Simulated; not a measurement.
Results of a calculation; reference values are marked as such.
Valence configurations of Cm II (all share [Rn]). Level of theory: scalar-relativistic Kohn-Sham, r2SCAN, spin-polarised, spherical densities, finite nucleus; open shells are filled with parallel spins first (spin-orbit coupling, left out, can overturn this in heavy ions); meta-GGA in the generalised Kohn-Sham scheme; Fermi nuclear charge, rms radius 5.8153 fm (a radial shooting solver on a logarithmic mesh with Libxc functionals). Energies are relative to 5f7 7s2; eigenvalues in eV for spin up.

valence,E (eV),moment (Bohr magnetons),e(5f),e(6d),e(7p),e(7s)
5f7 7s2,0.000,7,-16.633,-,-,-10.781
5f7 7s1 7p1,3.210,9,-17.915,-,-7.127,-12.109
5f6.5 7s2 7p0.5,6.068,7,-20.215,-,-6.860,-12.014
5f5 7s2 7p2,32.531,7,-31.139,-,-9.170,-15.391
5f5 6d1 7s2 7p1,26.171,7,-27.999,-14.039,-7.954,-13.986
5f7 6d0.5 7s1.5,0.371,8,-15.840,-8.819,-,-10.739
5f9,4.108,5,-6.387,-,-,-
5f5 7s1 7p3,36.151,9,-32.159,-,-9.922,-16.410
5f6 7s2 7p1,13.459,7,-23.823,-,-7.712,-13.189
5f6 6d1 7s2,8.869,7,-20.679,-10.599,-,-11.628

NIST lists [Rn] 5f7 7s2 as the ground configuration; this level of theory agrees among the configurations tried. The energies are those of spherical high-spin densities, not of single terms.

Run times: 10 timed runs behind this needed 0.22 to 0.27 s of wall time each (median 0.24 s), on one thread (processor not recorded).
